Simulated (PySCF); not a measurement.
# Mayer bond orders and bond lengths

Compound: cyclo-(Me2SnNH)2, C4H14N2Sn2.
Structure used (PBE0-D3(BJ)/def2-SVP), in Å, numbered top down from 1:
```
atom  x, y, z in Å
Sn1   -0.498    0.119    1.452
C2    -2.137    1.387    2.039
C3     0.356   -0.944    3.117
N4     0.859    1.056    0.211
Sn5    0.486   -0.126   -1.440
C6    -0.375    0.949   -3.093
C7     2.119   -1.385   -2.060
N8    -0.862   -1.066   -0.195
H9    -3.060    0.796    2.130
H10   -1.928    1.868    3.005
H11   -2.276    2.161    1.271
H12    1.044   -1.712    2.739
H13   -0.437   -1.428    3.706
H14    0.907   -0.252    3.771
H15    1.809    1.258    0.515
H16    0.415    1.449   -3.672
H17   -1.073    1.705   -2.708
H18   -0.916    0.259   -3.758
H19    2.984   -0.771   -2.351
H20    2.403   -2.042   -1.227
H21    1.818   -2.000   -2.920
H22   -1.800   -1.327   -0.490
```

Bond orders from the PBE0/pcSseg-1 (def2-TZVP on Sn) density (PySCF). The structure is a single PBE0-D3(BJ)/def2-SVP conformer in the gas phase; no vibrational or solvent corrections. Atoms past krypton carry effective core potentials; spin–orbit coupling is left out.

Problem. Give the Mayer order of every bond, beside its length.

Solution. 
```json
{"bond": "Sn1–C2", "length (Å)": "2.153", "Mayer order": "0.996"}
{"bond": "Sn1–C3", "length (Å)": "2.152", "Mayer order": "0.998"}
{"bond": "Sn1–N4", "length (Å)": "2.064", "Mayer order": "0.922"}
{"bond": "Sn1–N8", "length (Å)": "2.062", "Mayer order": "0.923"}
{"bond": "C2–H9", "length (Å)": "1.100", "Mayer order": "0.930"}
{"bond": "C2–H10", "length (Å)": "1.100", "Mayer order": "0.935"}
{"bond": "C2–H11", "length (Å)": "1.099", "Mayer order": "0.937"}
{"bond": "C3–H12", "length (Å)": "1.099", "Mayer order": "0.937"}
{"bond": "C3–H13", "length (Å)": "1.100", "Mayer order": "0.933"}
{"bond": "C3–H14", "length (Å)": "1.100", "Mayer order": "0.929"}
{"bond": "N4–Sn5", "length (Å)": "2.064", "Mayer order": "0.923"}
{"bond": "N4–H15", "length (Å)": "1.018", "Mayer order": "0.901"}
{"bond": "Sn5–C6", "length (Å)": "2.152", "Mayer order": "0.996"}
{"bond": "Sn5–C7", "length (Å)": "2.153", "Mayer order": "0.995"}
{"bond": "Sn5–N8", "length (Å)": "2.062", "Mayer order": "0.919"}
{"bond": "C6–H16", "length (Å)": "1.100", "Mayer order": "0.933"}
{"bond": "C6–H17", "length (Å)": "1.099", "Mayer order": "0.938"}
{"bond": "C6–H18", "length (Å)": "1.100", "Mayer order": "0.930"}
{"bond": "C7–H19", "length (Å)": "1.100", "Mayer order": "0.930"}
{"bond": "C7–H20", "length (Å)": "1.099", "Mayer order": "0.938"}
{"bond": "C7–H21", "length (Å)": "1.100", "Mayer order": "0.934"}
{"bond": "N8–H22", "length (Å)": "1.017", "Mayer order": "0.903"}
```

Problem. Sum the orders of all bonds at each heavy atom with more than one neighbour.

Solution. Sn1 3.839, C2 3.798, C3 3.797, N4 2.746, Sn5 3.833, C6 3.797, C7 3.797, N8 2.745. Orders between atoms that aren't bonded are not in these sums.

The Mayer order sums products of elements of PS (density times overlap matrix) between the two atoms' basis functions, so it depends on the basis set.

Timing: the PBE0/pcSseg-1 Sn:def2-TZVP NMR shielding run behind this (22 atoms in its input) took 59 s of wall time on one thread of AMD EPYC 9R45, with a peak memory of 1.5 GiB. The host was shared with other jobs.
